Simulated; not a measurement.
All-electron atom: Cm43+ in [Kr] 4d10 4f7.

Method: scalar-relativistic Kohn-Sham, BLYP, spin-polarised, spherical densities, finite nucleus; open shells are filled with parallel spins first (spin-orbit coupling, left out, can overturn this in heavy ions); Fermi nuclear charge, rms radius 5.8153 fm; computed with a radial shooting solver on a logarithmic mesh with Libxc functionals.

Energy parts (eV):
total: -818986.21
kinetic: 985404.64
electron-nucleus: -1994050.62
Hartree: 201631.21
exchange-correlation: -11971.44

Orbitals (lengths in bohr, moments of r in powers of bohr; r(90%) holds 90 % of the orbital's charge):
orbital  occ.  eigenvalue (eV)  r(90%)      <r^2>
1s up       1        -130484.9  0.0238  0.0002317
1s down     1        -130484.9  0.0238  0.0002317
2s up       1        -26233.60  0.0841   0.003440
2s down     1        -26233.16  0.0841   0.003439
2p up       3        -21790.45  0.0829   0.003146
2p down     3        -21790.03  0.0829   0.003146
3s up       1        -8003.780   0.203    0.02190
3s down     1        -7992.390   0.203    0.02186
3p up       3        -6779.096   0.214    0.02380
3p down     3        -6766.845   0.214    0.02375
3d up       5        -5789.741   0.201    0.01984
3d down     5        -5780.212   0.201    0.01977
4s up       1        -3252.778   0.411    0.09399
4s down     1        -3236.520   0.411    0.09424
4p up       3        -2831.939   0.442     0.1078
4p down     3        -2817.034   0.443     0.1082
4d up       5        -2446.402   0.456     0.1115
4d down     5        -2431.566   0.457     0.1120
4f up       7        -2073.569   0.438    0.09720
4f down     0        -2055.955   0.440    0.09794
5s up       0        -1723.498   0.729     0.3065
5s down     0        -1716.098   0.732     0.3088
5p up       0        -1551.293   0.784     0.3530
5p down     0        -1545.128   0.788     0.3561

The highest occupied level is 4f up at -2073.6 eV. Spin moment in Bohr magnetons: 7. For comparison, the ionisation energy in NIST's Atomic Spectra Database is 2060 eV (theoretical). In exact Kohn-Sham theory the highest level is minus the ionisation energy, but local and semilocal functionals leave it too shallow, through self-interaction and a potential that decays too fast; potentials with the right tail come closer. The spin density at the nucleus is -176.5 e/bohr^3 (1s 0.4, 2s -41.8, 3s -378.7, 4s 243.5). The density falls to 0.001 e/bohr^3 at r = 0.94 bohr.

Time and hardware: the run behind this needed 0.24 s on one thread (processor not recorded).
